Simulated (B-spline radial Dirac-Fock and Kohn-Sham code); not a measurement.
Level of theory: multi-electron Dirac-Fock with separately optimised hole states, Breit and Lamb-shift corrections added in first order; an atomic code on a B-spline grid. The model has no electron correlation.

**Question.** Identify the element and charge state from the binding energies below (tabulated ground configuration; the least bound level is included).

```csv
level,binding energy (eV)
1s,67855.6
2s,16164.2
2p,15133.6
```

**Answer.** Yb⁶³⁺: Z = 70 with 7 electrons, [He] 2s2 2p3. The hydrogen-like estimate √(E/Ry) = 70.6 for the K level lies 0.6 above Z (screening lowers it, relativity raises it); the outermost level, at 15133.6 eV, fixes the charge.

**Question.** An atom or ion in its tabulated ground configuration has these computed binding energies (the last is its least bound level). Which is it?

```
level  binding energy (eV)
   L3               3073.9
   M1                698.6
   M4                379.8
   M5                375.1
   N2                116.2
   N3                112.1
 N4,5                61.12
```

**Answer.** Rh⁴⁺: Z = 45 with 41 electrons, [Kr] 4d5.

**Question.** Identify the element and charge state from the binding energies below (tabulated ground configuration; the least bound level is included).

```
level  binding energy (eV)
   L1              28057.1
   L2              27147.8
   M1               8764.8
   M2               8355.2
   N2               3461.5
   N5               2722.4
 N6,7               2358.6
```

**Answer.** Cf⁴⁶⁺: Z = 98 with 52 electrons, [Kr] 4d10 4f6.

**Question.** Identify the element and charge state from the binding energies below (tabulated ground configuration; the least bound level is included).

| level | binding energy (eV) |
| --- | --- |
| K | 82487.6 |
| L1 | 20239.4 |
| L2,3 | 18923.4 |

**Answer.** Os⁷¹⁺: Z = 76 with 5 electrons, [He] 2s2 2p1. The hydrogen-like estimate √(E/Ry) = 77.9 for the K level lies 1.9 above Z (screening lowers it, relativity raises it); the outermost level, at 18923.4 eV, fixes the charge.

**Question.** An atom or ion in its tabulated ground configuration has these computed binding energies (the last is its least bound level). Which is it?

```tsv
level	binding energy (eV)
K	93259.2
L1	19096.8
L3	16122.3
M1	6578.8
M3	5740.8
M5	5162.6
N2,3	2895.7
```

**Answer.** Bi⁵⁰⁺: Z = 83 with 33 electrons, [Ar] 3d10 4s2 4p3. The hydrogen-like estimate √(E/Ry) = 82.8 for the K level lies 0.2 below Z (screening lowers it, relativity raises it); the outermost level, at 2895.7 eV, fixes the charge.
